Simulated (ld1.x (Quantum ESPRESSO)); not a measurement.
## Pseudopotential generation for chromium: PAW, PBEsol, fully relativistic.

```
Element                 : chromium
Generator               : ld1.x (Quantum ESPRESSO) 7.5
Type                    : PAW
Functional              : PBEsol
Relativity              : fully relativistic
Frozen core             : [Ar]
Valence charge          : 6
Reference configuration : 3d5 4s1 4p0
Partial waves           : 4s (bound): rcut 2.85, rcutus 3.10 bohr; 4s channel at 0.15 Ry: rcut 2.85, rcutus 3.10 bohr; 4p (bound, empty): rcut 2.95, rcutus 4.00 bohr; 4p channel at 1.1 Ry: rcut 2.95, rcutus 4.00 bohr; 3d (bound): rcut 1.40, rcutus 1.65 bohr; 3d channel at 2.3 Ry: rcut 1.40, rcutus 1.65 bohr
Local potential         : all-electron potential smoothed inside 2.65 bohr (lloc = -1)
Core correction         : Bessel-smoothed model core inside 1.35 bohr
Augmentation charge     : BESSEL, radius 1.30 bohr
```

Open shells are filled in proportion to 2j + 1 (rel_dist='average').

All-electron outer shells of the reference configuration (PBEsol, scalar-relativistic, ld1.x):

```
shell  level (eV)  outermost node (bohr)  outermost maximum (bohr)
   3s      -73.77                   0.36                      0.78
   3p      -45.34                   0.33                      0.80
   4s       -4.02                   1.12                      2.74
   3d       -2.93                      –                      0.84
   4p       -0.95                   1.25                      3.89
```

(1) Tests: 3d5 4s0 4p0; 3d4 4s0 4p0; 3d3 4s0 4p0; 3d4 4s1 4p1; 3d5 4s0.5 4p0; 3d4 4s2 4p0; 3d4 4s1 4p0. Which has the largest error in its energy relative to the reference configuration, and how large is it?

The ghost test of this file was not conclusive.

## Answers

(1) 3d3 4s0 4p0, with -915 meV (all-electron minus pseudo) on +53.59 eV.

The calculation behind this needed 2.6 s of wall time on one thread (processor not recorded).
